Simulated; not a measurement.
Task: The thorium ion Th2+ is in [Rn] 5f1 6d1. Method: scalar-relativistic Kohn-Sham, PBEsol, spin-polarised, spherical densities, finite nucleus; Fermi nuclear charge, rms radius of each element as measured or else 0.836 A^(1/3) + 0.57 fm; computed with a radial shooting solver on a logarithmic mesh with Libxc functionals. Open shells are filled with parallel spins first. One electron is removed from 6s, 6p, 6d, 5f in turn, with full relaxation. Which removal costs least, and what does each cost?

Result: 6d 17.819 eV; 5f 19.974 eV; 6p 38.480 eV; 6s 61.243 eV. The 6d electron leaves first.

Run times: 5 timed runs behind this needed 0.25 to 0.27 s of wall time each (median 0.26 s), on one thread (processor not recorded).
